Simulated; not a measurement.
Input for In(Cl)(OH)2(OH2) (ClH₄InO₃), SMILES O.[In]([Cl])([OH])[OH] (of its parts, which are bonded in the computed structure), neutral, multiplicity 1, PBE0-D3(BJ)/def2-SVP.

Input:
```yaml
crystal:
  periodic: [false, false, false]
  atoms:
    - {symbol: In, position_ang: [-0.06042662, 0.11001388, -0.00000000]}
    - {symbol: Cl, position_ang: [2.18459584, -0.37324555, 0.00000000]}
    - {symbol: O, position_ang: [-0.86042793, 0.68915926, 1.69830657]}
    - {symbol: H, position_ang: [-0.22816785, 1.08949089, 2.29025963]}
    - {symbol: O, position_ang: [-0.86042793, 0.68915926, -1.69830657]}
    - {symbol: H, position_ang: [-0.22816786, 1.08949087, -2.29025964]}
    - {symbol: O, position_ang: [-1.91666531, -1.31199276, 0.00000001]}
    - {symbol: H, position_ang: [-2.31035985, -0.87754672, -0.76985336]}
    - {symbol: H, position_ang: [-2.31035985, -0.87754672, 0.76985337]}
basis:
  gaussian:
    orbitals: def2-SVP
hamiltonian:
  xc: pbe0
  dispersion: d3bj
relax: {f_tol: 0.002, max_steps: 200}
```

Output:

```
WARN dft: RAYON_NUM_THREADS=1 ignored (pool sized by the plan → 1); use --threads N
Functional definition: PBE0
integrals: 0.06 GiB planned
1173 factors; integrals over basis functions are off by at most 2.2e-4 eV
mean field: 0.51 GiB planned
mean field evaluation 1: about -23874.0114 eV, gradient 8.1e1 eV
mean field evaluation 2: about -23842.4732 eV, gradient 1.5e2 eV
mean field evaluation 4: about -23885.6290 eV, gradient 8.6e0 eV
mean field evaluation 8: about -23885.7542 eV, gradient 1.3e-1 eV
mean field evaluation 16: about -23885.7542 eV, gradient 1.5e-5 eV
mean field -23885.75421764 eV, -877.7852771524 hartree, gradient 1.5e-5 eV, S^2 0.000000; 0 other end points of the search recorded, 0 dependent functions left out
the calculation of the forces begins
reference -23885.75425627 eV, -877.7852785721 hartree; 33, 33 occupied and 73, 73 virtual orbitals, 1173 factors
relax step   1: F+E_penalty+E_count = -23885.91220768 eV  Δ(F+E_penalty+E_count) = +0.000e0 eV  max|allowed force component| = 8.172e-1 eV/Å  Δτ_max = 0.0000 Å  (27 SCF iters, accepted)
these checks for a lower state are left out or cut short: starts, cluster_reference, orbital_swaps, neighbouring_geometries, increment
integrals: 0.06 GiB planned
1173 factors; integrals over basis functions are off by at most 2.4e-4 eV
mean field: 0.51 GiB planned
mean field -23885.83725190 eV, -877.7883286053 hartree, gradient 1.7e-5 eV, S^2 0.000000; 0 other end points of the search recorded, 0 dependent functions left out
the calculation of the forces begins
reference -23885.83729003 eV, -877.7883300064 hartree; 33, 33 occupied and 73, 73 virtual orbitals, 1173 factors
relax step   2: F+E_penalty+E_count = -23885.99238974 eV  Δ(F+E_penalty+E_count) = -8.018e-2 eV  max|allowed force component| = 6.980e-1 eV/Å  Δτ_max = 0.1947 Å  (29 SCF iters, accepted)
these checks for a lower state are left out or cut short: starts, cluster_reference, orbital_swaps, neighbouring_geometries, increment
integrals: 0.06 GiB planned
1173 factors; integrals over basis functions are off by at most 2.3e-4 eV
mean field: 0.51 GiB planned
mean field evaluation 32: about -23885.8740 eV, gradient 8.4e-6 eV
mean field -23885.87400165 eV, -877.7896791338 hartree, gradient 8.4e-6 eV, S^2 0.000000; 0 other end points of the search recorded, 0 dependent functions left out
the calculation of the forces begins
reference -23885.87403999 eV, -877.7896805428 hartree; 33, 33 occupied and 73, 73 virtual orbitals, 1173 factors
relax step   3: F+E_penalty+E_count = -23886.03013138 eV  Δ(F+E_penalty+E_count) = -3.774e-2 eV  max|allowed force component| = 3.216e-1 eV/Å  Δτ_max = 0.0969 Å  (29 SCF iters, accepted)
these checks for a lower state are left out or cut short: starts, cluster_reference, orbital_swaps, neighbouring_geometries, increment
integrals: 0.06 GiB planned
1173 factors; integrals over basis functions are off by at most 2.2e-4 eV
mean field: 0.51 GiB planned
mean field -23885.88286705 eV, -877.7900049313 hartree, gradient 1.7e-5 eV, S^2 0.000000; 0 other end points of the search recorded, 0 dependent functions left out
the calculation of the forces begins
reference -23885.88290549 eV, -877.7900063438 hartree; 33, 33 occupied and 73, 73 virtual orbitals, 1173 factors
relax step   4: F+E_penalty+E_count = -23886.03951490 eV  Δ(F+E_penalty+E_count) = -9.384e-3 eV  max|allowed force component| = 2.199e-1 eV/Å  Δτ_max = 0.0769 Å  (28 SCF iters, accepted)
these checks for a lower state are left out or cut short: starts, cluster_reference, orbital_swaps, neighbouring_geometries, increment
integrals: 0.06 GiB planned
1173 factors; integrals over basis functions are off by at most 2.1e-4 eV
mean field: 0.51 GiB planned
mean field -23885.88631130 eV, -877.7901315052 hartree, gradient 2.3e-5 eV, S^2 0.000000; 0 other end points of the search recorded, 0 dependent functions left out
the calculation of the forces begins
reference -23885.88634974 eV, -877.7901329178 hartree; 33, 33 occupied and 73, 73 virtual orbitals, 1173 factors
relax step   5: F+E_penalty+E_count = -23886.04300425 eV  Δ(F+E_penalty+E_count) = -3.489e-3 eV  max|allowed force component| = 7.380e-2 eV/Å  Δτ_max = 0.0317 Å  (28 SCF iters, accepted)
these checks for a lower state are left out or cut short: starts, cluster_reference, orbital_swaps, neighbouring_geometries, increment
integrals: 0.06 GiB planned
1173 factors; integrals over basis functions are off by at most 2.1e-4 eV
mean field: 0.51 GiB planned
mean field -23885.88727896 eV, -877.7901670659 hartree, gradient 2.2e-5 eV, S^2 0.000000; 0 other end points of the search recorded, 0 dependent functions left out
the calculation of the forces begins
reference -23885.88731737 eV, -877.7901684773 hartree; 33, 33 occupied and 73, 73 virtual orbitals, 1173 factors
relax step   6: F+E_penalty+E_count = -23886.04402945 eV  Δ(F+E_penalty+E_count) = -1.025e-3 eV  max|allowed force component| = 5.361e-2 eV/Å  Δτ_max = 0.0324 Å  (28 SCF iters, accepted)
these checks for a lower state are left out or cut short: starts, cluster_reference, orbital_swaps, neighbouring_geometries, increment
integrals: 0.06 GiB planned
1173 factors; integrals over basis functions are off by at most 2.1e-4 eV
mean field: 0.51 GiB planned
mean field -23885.88724051 eV, -877.7901656527 hartree, gradient 1.7e-5 eV, S^2 0.000000; 0 other end points of the search recorded, 0 dependent functions left out
the calculation of the forces begins
reference -23885.88727890 eV, -877.7901670638 hartree; 33, 33 occupied and 73, 73 virtual orbitals, 1173 factors
relax step   7: F+E_penalty+E_count = -23886.04411983 eV  Δ(F+E_penalty+E_count) = -9.038e-5 eV  max|allowed force component| = 5.200e-2 eV/Å  Δτ_max = 0.0118 Å  (27 SCF iters, accepted)
these checks for a lower state are left out or cut short: starts, cluster_reference, orbital_swaps, neighbouring_geometries, increment
integrals: 0.06 GiB planned
1173 factors; integrals over basis functions are off by at most 2.1e-4 eV
mean field: 0.51 GiB planned
mean field evaluation 64: about -23885.8834 eV, gradient 6.0e-1 eV
mean field -23885.88742856 eV, -877.7901725634 hartree, gradient 1.8e-5 eV, S^2 0.000000; 0 other end points of the search recorded, 0 dependent functions left out
the calculation of the forces begins
reference -23885.88746694 eV, -877.7901739740 hartree; 33, 33 occupied and 73, 73 virtual orbitals, 1173 factors
relax step   8: F+E_penalty+E_count = -23886.04431108 eV  Δ(F+E_penalty+E_count) = -1.913e-4 eV  max|allowed force component| = 9.439e-3 eV/Å  Δτ_max = 0.0089 Å  (29 SCF iters, accepted)
these checks for a lower state are left out or cut short: starts, cluster_reference, orbital_swaps, neighbouring_geometries, increment
integrals: 0.06 GiB planned
1173 factors; integrals over basis functions are off by at most 2.1e-4 eV
mean field: 0.51 GiB planned
mean field -23885.88740854 eV, -877.7901718280 hartree, gradient 1.5e-5 eV, S^2 0.000000; 0 other end points of the search recorded, 0 dependent functions left out
the calculation of the forces begins
reference -23885.88744693 eV, -877.7901732387 hartree; 33, 33 occupied and 73, 73 virtual orbitals, 1173 factors
relax step   9: F+E_penalty+E_count = -23886.04432366 eV  Δ(F+E_penalty+E_count) = -1.258e-5 eV  max|allowed force component| = 6.202e-3 eV/Å  Δτ_max = 0.0028 Å  (24 SCF iters, accepted)
these checks for a lower state are left out or cut short: starts, cluster_reference, orbital_swaps, neighbouring_geometries, increment
integrals: 0.06 GiB planned
1173 factors; integrals over basis functions are off by at most 2.1e-4 eV
mean field: 0.51 GiB planned
mean field -23885.88740982 eV, -877.7901718751 hartree, gradient 7.9e-5 eV, S^2 0.000000; 0 other end points of the search recorded, 0 dependent functions left out
the calculation of the forces begins
reference -23885.88744820 eV, -877.7901732854 hartree; 33, 33 occupied and 73, 73 virtual orbitals, 1173 factors
relax step  10: F+E_penalty+E_count = -23886.04432878 eV  Δ(F+E_penalty+E_count) = -5.119e-6 eV  max|allowed force component| = 4.449e-3 eV/Å  Δτ_max = 0.0027 Å  (21 SCF iters, accepted)
these checks for a lower state are left out or cut short: starts, cluster_reference, orbital_swaps, neighbouring_geometries, increment
integrals: 0.06 GiB planned
1173 factors; integrals over basis functions are off by at most 2.1e-4 eV
mean field: 0.51 GiB planned
mean field -23885.88742004 eV, -877.7901722503 hartree, gradient 2.0e-5 eV, S^2 0.000000; 0 other end points of the search recorded, 0 dependent functions left out
the calculation of the forces begins
reference -23885.88745842 eV, -877.7901736607 hartree; 33, 33 occupied and 73, 73 virtual orbitals, 1173 factors
relax step  11: F+E_penalty+E_count = -23886.04433218 eV  Δ(F+E_penalty+E_count) = -3.402e-6 eV  max|allowed force component| = 7.964e-4 eV/Å  Δτ_max = 0.0009 Å  (21 SCF iters, accepted)
integrals: 0.06 GiB planned
1173 factors; integrals over basis functions are off by at most 2.1e-4 eV
mean field: 0.51 GiB planned
mean field evaluation 96: about -23885.8847 eV, gradient 4.6e-1 eV
mean field -23885.88742004 eV, -877.7901722503 hartree, gradient 2.0e-5 eV, S^2 0.000000; 1 other end points of the search recorded, 0 dependent functions left out
the calculation of the forces begins
reference -23885.88745842 eV, -877.7901736607 hartree; 33, 33 occupied and 73, 73 virtual orbitals, 1173 factors
Total energy: -23886.04437056 eV, -877.7959400756 hartree
Atom 0 at    -0.018610     0.255464    -0.000000 Å, force     0.000007    -0.000433    -0.000000 eV/Å
Atom 1 at     2.179980    -0.560592     0.000001 Å, force    -0.000157     0.000132    -0.000000 eV/Å
Atom 2 at    -0.938487     0.813507     1.692796 Å, force    -0.000796    -0.000306    -0.000642 eV/Å
Atom 3 at    -0.350990     0.947699     2.443677 Å, force     0.000650     0.000156     0.000612 eV/Å
Atom 4 at    -0.938488     0.813507    -1.692796 Å, force    -0.000796    -0.000306     0.000642 eV/Å
Atom 5 at    -0.350991     0.947698    -2.443677 Å, force     0.000650     0.000156    -0.000612 eV/Å
Atom 6 at    -1.764476    -1.252791    -0.000001 Å, force    -0.000333     0.000761    -0.000000 eV/Å
Atom 7 at    -2.204173    -0.868754    -0.778455 Å, force     0.000389    -0.000080     0.000200 eV/Å
Atom 8 at    -2.204172    -0.868756     0.778455 Å, force     0.000389    -0.000080    -0.000199 eV/Å
Dipole moment:    -0.294291     0.008277     0.000000 e Å
```

Self-consistency was reached.
